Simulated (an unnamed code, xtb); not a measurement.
## Relative energy of two isomers of C5H6ClFGe

Structure a: `FC1=C[CH2][GeH2][CH]=C1Cl`, a singlet. Structure b: `FCC1=[CH][GeH2][CH]=C1Cl`, a singlet. Both are isolated molecules in the gas phase, relaxed with B3LYP-D3(BJ)/def2-SVP; the shapes shown needn't be the lowest conformers.

a (Å):

```yaml
atoms:
  - { symbol: C, position_ang: [0.3524, -0.1011, -0.5196] }
  - { symbol: C, position_ang: [0.7725, 0.4266, 0.6420] }
  - { symbol: C, position_ang: [0.5181, -0.1082, 2.0223] }
  - { symbol: C, position_ang: [-1.1515, -1.9596, 0.2574] }
  - { symbol: C, position_ang: [-0.4896, -1.3046, -0.7122] }
  - { symbol: Cl, position_ang: [-0.5800, -1.8599, -2.3752] }
  - { symbol: F, position_ang: [0.7166, 0.5044, -1.6610] }
  - { symbol: Ge, position_ang: [-1.0315, -1.3295, 2.0946] }
  - { symbol: H, position_ang: [1.3923, 1.3244, 0.5447] }
  - { symbol: H, position_ang: [0.3785, 0.7235, 2.7302] }
  - { symbol: H, position_ang: [1.4085, -0.6586, 2.3788] }
  - { symbol: H, position_ang: [-2.3308, -0.6035, 2.5105] }
  - { symbol: H, position_ang: [-0.7834, -2.5057, 3.0595] }
  - { symbol: H, position_ang: [-1.7475, -2.8313, -0.0225] }
```

b (Å):

```yaml
atoms:
  - { symbol: C, position_ang: [-0.8872, 0.8915, -1.7071] }
  - { symbol: C, position_ang: [-0.6108, 0.2947, -0.3556] }
  - { symbol: C, position_ang: [-0.2698, 1.0188, 0.7319] }
  - { symbol: C, position_ang: [-0.5315, -1.6915, 1.0944] }
  - { symbol: C, position_ang: [-0.7364, -1.1837, -0.1347] }
  - { symbol: Cl, position_ang: [-1.1181, -2.1852, -1.5181] }
  - { symbol: F, position_ang: [-2.2315, 0.7884, -2.0181] }
  - { symbol: Ge, position_ang: [-0.0789, -0.1914, 2.2579] }
  - { symbol: H, position_ang: [-0.3163, 0.3631, -2.4891] }
  - { symbol: H, position_ang: [-0.6036, 1.9562, -1.7105] }
  - { symbol: H, position_ang: [-0.1667, 2.1051, 0.6916] }
  - { symbol: H, position_ang: [-1.0911, 0.0727, 3.3880] }
  - { symbol: H, position_ang: [1.3470, -0.2614, 2.8370] }
  - { symbol: H, position_ang: [-0.5968, -2.7575, 1.3097] }
```

Quicker runs give these differences E(b) − E(a): GFN2-xTB +0.232 eV; HF/STO-3G +0.449 eV (at GFN2-xTB geometries); r2SCAN-D4/def2-SVP +0.334 eV (at GFN2-xTB geometries).

Question: Estimate E(b) − E(a) at the level CCSD(T)/def2-SVP + ΔMP2/def2-TZVPP.

Answer: Calculated at CCSD(T)/def2-SVP + ΔMP2/def2-TZVPP: E(b) − E(a) = +0.115 eV, so structure a lies lower.

How the difference moves with the method:

| level | geometry | E(b) − E(a) (eV) | departure from the last row (eV) | job, with rough time for the two |
| --- | --- | --- | --- | --- |
| GFN2-xTB | GFN2-xTB | +0.232 | +0.117 | optimisation |
| HF/STO-3G | GFN2-xTB | +0.449 | +0.334 | single point, 0.6 s |
| r2SCAN-D4/def2-SVP | GFN2-xTB | +0.334 | +0.219 | single point, 5.1 s |
| B3LYP-D3(BJ)/def2-SVP | B3LYP-D3(BJ)/def2-SVP | +0.302 | +0.186 | optimisation, 54 s |
| HF/def2-SVP | B3LYP-D3(BJ)/def2-SVP | +0.138 | +0.023 | part of the CCSD(T) run |
| MP2/def2-SVP | B3LYP-D3(BJ)/def2-SVP | +0.159 | +0.043 | part of the CCSD(T) run |
| CCSD(T)/def2-SVP | B3LYP-D3(BJ)/def2-SVP | +0.170 | +0.055 | single point |
| CCSD(T)/def2-SVP + ΔMP2/def2-TZVPP | B3LYP-D3(BJ)/def2-SVP | +0.115 |  | single point, 2.7 min |

As drawn, both hold the same kinds of bond in the same numbers. Structure a has a 6-membered ring, b a 5-membered ring.

None of the levels shown reverses the order. The largest departure from CCSD(T)/def2-SVP + ΔMP2/def2-TZVPP is that of HF/STO-3G, 0.334 eV. The last row adds to CCSD(T) the change of the MP2 difference between the two basis sets, here −0.055 eV.

With thermal terms from frequencies at re-optimised GFN2-xTB minima (ideal gas, soft modes damped towards free rotors, one conformer each, 298.15 K, 1 atm): the zero-point term adds +0.008 eV; ΔH is +0.127 and ΔG +0.109 eV.

The correlated steps freeze 20 core orbitals; the filled d shell of Ge is correlated, in a basis made for valence electrons. Run with the unnamed code, xtb 6.7.1; the last row on 4 threads of Arm Neoverse V2 on a shared host.

Wall times with 14 atoms in the input: unnamed code (10 runs), 0.3 to 68 s each. They ran on 4 threads of Arm Neoverse V2. Each time covers all that its run computed. The machines were shared with other jobs. The unnamed code was a development build.
